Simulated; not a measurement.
fac-Pr(acnac)3 (C₁₅H₂₄N₃O₃Pr). Total charge 0; triplet. Geometry PBE-D4/def2-SVP; atoms count from 1.

Cartesian coordinates in Å:
```
C 1.751 -3.005 0.870
C 2.965 -3.899 0.760
C 0.541 -3.512 1.360
C -0.655 -2.749 1.547
C -1.809 -3.467 2.221
C 1.403 1.132 -3.119
C 2.390 1.961 -3.911
C 0.282 0.578 -3.751
C -0.708 -0.238 -3.119
C -1.767 -0.831 -4.030
C 0.705 2.553 2.491
C 1.603 3.158 3.547
C -0.635 2.948 2.391
C -1.565 2.474 1.413
C -2.926 3.144 1.402
N -0.777 -1.480 1.193
N -0.723 -0.507 -1.823
N -1.284 1.528 0.530
O 1.919 -1.778 0.500
O 1.675 0.978 -1.866
O 1.259 1.681 1.714
Pr 0.757 0.158 0.079
H 2.768 -4.940 1.078
H 3.329 -3.901 -0.289
H 3.788 -3.480 1.376
H 0.516 -4.568 1.664
H -1.991 -4.457 1.755
H -2.745 -2.876 2.172
H -1.573 -3.655 3.290
H -1.704 -1.113 1.451
H 2.102 2.084 -4.971
H 2.493 2.961 -3.441
H 3.393 1.486 -3.859
H 0.165 0.759 -4.829
H -2.198 -0.057 -4.697
H -2.589 -1.299 -3.454
H -1.318 -1.605 -4.687
H -1.501 -1.140 -1.587
H 1.080 3.884 4.196
H 2.032 2.350 4.175
H 2.462 3.663 3.056
H -0.994 3.713 3.094
H -3.343 3.221 2.427
H -3.648 2.594 0.767
H -2.841 4.181 1.012
H -2.082 1.367 -0.100
```

In the def2 sets Pr takes a core potential; there is no spin–orbit coupling. Single mean-field runs in def2-TZVP are fitted with def2-universal-jkfit. With an open 4f shell the SCF may have ended on a state above the lowest.

Q: Estimate the Mulliken populations of the heavy atoms from the PBE0/def2-TZVP orbitals of the program.

A: 
| atom | charge (e) | spin (α − β) | d electrons |
| --- | --- | --- | --- |
| C1 | 0.37 | 0.00 | – |
| C2 | -0.38 | 0.00 | – |
| C3 | -0.41 | 0.00 | – |
| C4 | 0.27 | 0.00 | – |
| C5 | -0.38 | 0.00 | – |
| C6 | 0.37 | 0.00 | – |
| C7 | -0.38 | 0.00 | – |
| C8 | -0.42 | 0.00 | – |
| C9 | 0.27 | 0.00 | – |
| C10 | -0.38 | 0.00 | – |
| C11 | 0.36 | 0.00 | – |
| C12 | -0.38 | 0.00 | – |
| C13 | -0.41 | 0.00 | – |
| C14 | 0.27 | 0.00 | – |
| C15 | -0.38 | 0.00 | – |
| N16 | -0.54 | -0.01 | – |
| N17 | -0.54 | -0.01 | – |
| N18 | -0.54 | -0.01 | – |
| O19 | -0.54 | -0.01 | – |
| O20 | -0.54 | -0.01 | – |
| O21 | -0.54 | -0.01 | – |
| Pr22 | 1.54 | 2.03 | 10.86 |
Mulliken values depend strongly on the basis.

Q: Where does the spin sit?

A: Summed by element: C 0.01, N -0.02, O -0.02, Pr 2.03, H 0.00, of 2 unpaired in all. Largest on single atoms: Pr22 2.03, O21 -0.01, N16 -0.01.

Q: And the Mayer bond orders between heavy atoms (over 0.3)?

A: N16–Pr22 0.33 (2.51 Å); N17–Pr22 0.33 (2.50 Å); N18–Pr22 0.32 (2.50 Å); O19–Pr22 0.46 (2.30 Å); O20–Pr22 0.46 (2.30 Å); O21–Pr22 0.47 (2.29 Å); C1–C2 0.98 (1.51 Å); C1–C3 1.47 (1.40 Å); C1–O19 1.35 (1.29 Å); C3–C4 1.28 (1.43 Å); C4–C5 0.97 (1.52 Å); C4–N16 1.58 (1.32 Å); C6–C7 0.98 (1.51 Å); C6–C8 1.46 (1.40 Å); C6–O20 1.35 (1.29 Å); C8–C9 1.28 (1.43 Å); C9–C10 0.97 (1.52 Å); C9–N17 1.58 (1.32 Å); C11–C12 0.98 (1.51 Å); C11–C13 1.47 (1.40 Å); C11–O21 1.35 (1.29 Å); C13–C14 1.28 (1.43 Å); C14–C15 0.97 (1.52 Å); C14–N18 1.58 (1.32 Å).
